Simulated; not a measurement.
Results of a calculation; reference values are marked as such.
Dispersion coefficients C6 (hartree bohr^6) between ground-configuration atoms and ions, from the Casimir-Polder integral (3/pi) of alpha_A(iw) alpha_B(iw). Level of theory: scalar-relativistic Kohn-Sham, LDA (Slater exchange, VWN5 correlation), spin-unpolarised, spherical densities, finite nucleus; Fermi nuclear charge, rms radius of each element as measured or else 0.836 A^(1/3) + 0.57 fm (a radial shooting solver on a logarithmic mesh with Libxc functionals). Response by self-consistent Sternheimer equations with the Hartree and adiabatic LDA kernel, the relativistic mass of each level held fixed and spin-orbit coupling left out.

\begin{tabular}{lrrrrrrrrr}
C6 & Mg & Al+ & Si2+ & P3+ & S4+ & Cl5+ & Ar6+ & K7+ & Ca8+ \\ \hline
Mg & 618.1 &  &  &  &  &  &  &  &  \\
Al+ & 258.2 & 115.9 &  &  &  &  &  &  &  \\
Si2+ & 139.3 & 65.20 & 37.71 &  &  &  &  &  &  \\
P3+ & 85.40 & 41.13 & 24.26 & 15.84 &  &  &  &  &  \\
S4+ & 56.70 & 27.88 & 16.69 & 11.02 & 7.734 &  &  &  &  \\
Cl5+ & 39.78 & 19.87 & 12.04 & 8.018 & 5.669 & 4.181 &  &  &  \\
Ar6+ & 29.07 & 14.71 & 8.992 & 6.035 & 4.294 & 3.182 & 2.433 &  &  \\
K7+ & 21.93 & 11.21 & 6.907 & 4.665 & 3.336 & 2.484 & 1.906 & 1.498 &  \\
Ca8+ & 16.96 & 8.746 & 5.426 & 3.685 & 2.647 & 1.978 & 1.523 & 1.201 & 0.9647 \\
\end{tabular}

Static polarisabilities (bohr^3): Mg ([Ne] 3s2) 70.99, Al+ ([Ne] 3s2) 23.31, Si2+ ([Ne] 3s2) 11.21, P3+ ([Ne] 3s2) 6.412, S4+ ([Ne] 3s2) 4.061, Cl5+ ([Ne] 3s2) 2.751, Ar6+ ([Ne] 3s2) 1.957, K7+ ([Ne] 3s2) 1.444, Ca8+ ([Ne] 3s2) 1.097. The combination rule 2 Ca Cb / ((alpha_b/alpha_a) Ca + (alpha_a/alpha_b) Cb) gives 19.74 for Cl5+-Al+, against 19.87 from the integral.

Time and hardware: 9 timed runs behind this took 0.14 to 2.7 s of wall time each (median 0.15 s), on one thread (processor not recorded).
